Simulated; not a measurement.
Species: SiH2Cl, charge 0, doublet. SiH2Cl (SMILES [SiH2]Cl, doublet).
B3LYP-D3(BJ)/def2-TZVP minimum from the program:
```xyz
4

Si     0.8482    -0.5964     0.0451
Cl    -0.7918     0.6599    -0.0481
H      0.7777    -1.3629     1.3143
H      0.8078    -1.5048    -1.1282
```
Charge 0, spin multiplicity 2.

Atomisation energy term by term, kcal/mol (programs: the program). UHF or UKS for unpaired electrons; spin-orbit terms are left out. Cores are frozen in correlated methods. Rows without X2C or -DK are non-relativistic. CBS(X,Y): correlation extrapolated as X^-3, Hartree-Fock from the larger set (Q,5: extrapolated as (X+1)exp(-9√X)). A bracket is a step between two methods taken in the basis named. '+ core + X2C': CCSD(T) terms for core correlation (cc-pwCVTZ, 1s frozen past Ne) and scalar relativity (cc-pVTZ-DK). For partners of very few electrons the exact lower level stands in for a higher one.

```csv
term,basis,kcal/mol
Hartree-Fock,"CBS(cc-pV(Q+d)Z,cc-pV(5+d)Z)",188.34
CCSD correlation,"CBS(cc-pV(Q+d)Z,cc-pV(5+d)Z)",52.21
(T),"CBS(cc-pV(Q+d)Z,cc-pV(5+d)Z)",3.33
CCSDT(Q) - CCSD(T),cc-pV(T+d)Z,0.01
core correlation,cc-pwCVTZ,-0.21
scalar relativity,"X2C, cc-pVTZ-DK",-0.79
minus zero-point energy,"B3LYP-D3(BJ)/def2-TZVP, harmonic",-10.33
sum: D0,,232.6
```

The step beyond CCSD(T) by other levels: CCSDT(Q) in cc-pV(D+d)Z 0.24 kcal/mol.
